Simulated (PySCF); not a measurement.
# Frontier levels across methods

Species: C2H4BBrF2.
Atom-mapped SMILES: `[F:1][B:2]([F:3])[CH2:4][CH2:5][Br:6]` (hydrogens: H7, H8 on C4; H9, H10 on C5)

Cartesian coordinates in Å at the PBE0-D3(BJ)/def2-SVP level; atoms count from 1:
```xyz
10
C2H4BBrF2 angstrom
F      1.3271   -0.2329   -1.7425
B      1.4143    0.2617   -0.5208
F      2.5918    0.7353   -0.1607
C      0.1927    0.3041    0.4596
C     -1.0309   -0.4354   -0.0288
Br    -2.5189   -0.3072    1.2226
H      0.5213   -0.0775    1.4409
H     -0.0405    1.3699    0.6382
H     -0.8441   -1.5099   -0.1547
H     -1.4054   -0.0368   -0.9803
```

Basis pcSseg-2 throughout (PySCF), one geometry. One conformer (not necessarily the lowest) at the PBE0-D3(BJ)/def2-SVP geometry, without solvent, vibrations or thermal averaging. The calculation is non-relativistic, for bromine too.

**Question.** How do the orbital energies, the gap and the dipole change with the method?

**Answer.** 
```csv
method,kind,HOMO (eV),LUMO (eV),gap (eV),μ (D),SCF cycles
BLYP,GGA,-6.60,-1.19,5.41,0.55,13
B97-D,GGA,-6.73,-1.16,5.57,0.62,12
PBE,GGA,-6.75,-1.27,5.48,0.56,13
OPBE,GGA,-6.76,-1.10,5.66,0.60,12
KT2,GGA,-6.85,-1.36,5.48,0.54,13
KT3,GGA,-6.85,-1.32,5.53,0.53,13
BP86,GGA,-6.85,-1.33,5.53,0.60,13
LDA,LDA,-6.90,-1.54,5.36,0.52,13
B97-2,global hybrid,-7.80,-0.33,7.47,0.55,12
B3LYP,global hybrid,-7.80,-0.59,7.21,0.52,12
PBE0,global hybrid,-8.06,-0.31,7.75,0.52,12
mPW1PW91,global hybrid,-8.08,-0.32,7.77,0.53,12
BHandHLYP,global hybrid,-9.22,0.48,9.70,0.50,11
CAM-B3LYP,range-separated hybrid,-9.42,0.61,10.04,0.49,11
wB97X-D,range-separated hybrid,-9.93,1.51,11.43,0.55,12
LC-wPBE,range-separated hybrid,-10.84,1.85,12.68,0.50,12
HF,Hartree–Fock,-11.04,2.31,13.35,0.60,11
```

The HOMO spans 4.45 eV, from BLYP down to HF, and the gap runs from 5.36 eV (LDA) to 13.35 eV (HF). Over the methods BLYP (0 %), B97-D (0 %), PBE (0 %), OPBE (0 %), KT2 (0 %), KT3 (0 %), BP86 (0 %), LDA (0 %), B97-2 (21 %), B3LYP (20 %), PBE0 (25 %), mPW1PW91 (25 %), BHandHLYP (50 %), HF (100 %), a straight line through the gap against the share of exact exchange rises by 0.80 eV for each 10 % (correlation coefficient 0.998). The dipole ranges from 0.49 D (CAM-B3LYP) to 0.62 D (B97-D). This basis has no diffuse functions.

Time and hardware: 17 timed runs behind this (inputs of 10 atoms) took 44 to 81 s of wall time each (median 70 s), on one thread of Arm Neoverse N1 or Arm Neoverse V1. Among them: HF/pcSseg-2 NMR shielding, 44 s; mPW1PW91/pcSseg-2 NMR shielding, 50 s; B3LYP/pcSseg-2 NMR shielding, 69 s; LC-wPBE/pcSseg-2 NMR shielding, 78 s; PBE/pcSseg-2 NMR shielding, 80 s; BP86/pcSseg-2 NMR shielding, 81 s. This isn't a like-for-like benchmark. The hosts were shared with other jobs, which can slow a run.
